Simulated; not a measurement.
Question: Ionisation of neutral curium, [Rn] 5f7 6d1 7s2, to [Rn] 5f7 7s2 as the strength of local exchange is varied. Calculated with a radial shooting solver on a logarithmic mesh with Libxc functionals: scalar-relativistic Kohn-Sham, Slater X-alpha exchange (alpha = 2/3 is LDA exchange), no correlation, spin-polarised, spherical densities, finite nucleus; open shells are filled with parallel spins first (spin-orbit coupling, left out, can overturn this in heavy ions); Fermi nuclear charge, rms radius 5.8153 fm.

alpha  E(Cm) (hartree)  exchange (hartree)  IE (eV)  -e of the level emptied (eV)  <r> of it (bohr)
0.584      -31113.5417           -423.6505    4.252                    1.269 (6d)             3.294
0.618      -31138.4329           -448.6931    4.534                    1.492 (6d)             3.211
0.626      -31144.2927           -454.5914    4.601                    1.546 (6d)             3.193
0.939      -31374.4674           -687.1459    7.558                    4.076 (6d)             2.699
0.994      -31415.0961           -728.3679    8.137                    4.594 (6d)             2.638
x          -31174.3425           -484.8562    4.953                    1.833 (6d)             3.106

Which alpha was used in the last row?

Answer: alpha = 0.667. NIST Atomic Spectra Database: 5.992 eV (measured). The Delta-SCF value meets it near alpha = 0.78. Open shells are spherical and high-spin; term and fine-structure splittings are not resolved. Spin-orbit splitting is averaged out at the scalar-relativistic level.

Run times: 12 timed runs behind this took 0.41 to 0.45 s of wall time each (median 0.44 s), on one thread (processor not recorded).
